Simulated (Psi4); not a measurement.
C₃H₁₂GaN, charge +1, doublet, geometry from GFN2-xTB (such geometries of metal compounds can be far from the true shape) (a state made from the parent by changing its charge; the spin is typed, not shown lowest). Base run: M06-2X/def2-SV(P) in Psi4.

Geometry (Å):
```xyz
17

Ga    -0.1276     0.0679     0.1056
C      0.0985     2.1174    -0.1577
H      1.1066     2.4020     0.1455
H     -0.6350     2.6285     0.4660
H     -0.0742     2.3584    -1.2072
C      0.4706    -0.7289     1.9369
H      1.4511    -0.3241     2.1885
H      0.5052    -1.8151     1.8500
H     -0.2601    -0.4363     2.6907
C     -1.8066    -0.8259    -0.7472
H     -2.6837    -0.5142    -0.1804
H     -1.6908    -1.9086    -0.6930
H     -1.8909    -0.4920    -1.7815
N      1.4717    -0.6982    -1.2247
H      1.5110    -1.7195    -1.2364
H      2.3981    -0.3733    -0.9403
H      1.3424    -0.3996    -2.1936
```
Charge +1, spin multiplicity 2.
Orbitals are unrestricted.
All else is at Psi4's defaults (density fitting).
Base energy -2100.34355 Eh.

The base run was repeated with changes; each row names its change, and settings that it needs were set with it.

```csv
change,ΔE vs base (µEh),SCF cycles,grid points,basis functions,outcome
base,0.0,15,363920,112,converged
basis_guess = sto-3g,-0.2,14,363920,112,converged
d_convergence = 1e-10,-,-,-,112,cut at the time limit
df_basis_scf = cc-pvqz-jkfit,-41.6,15,363920,112,converged
basis_guess = true,0.3,9,363920,112,converged
```

Open shells are given as the SCF converged; they aren't shown to be the lowest states, and a large step between rows can be another state.
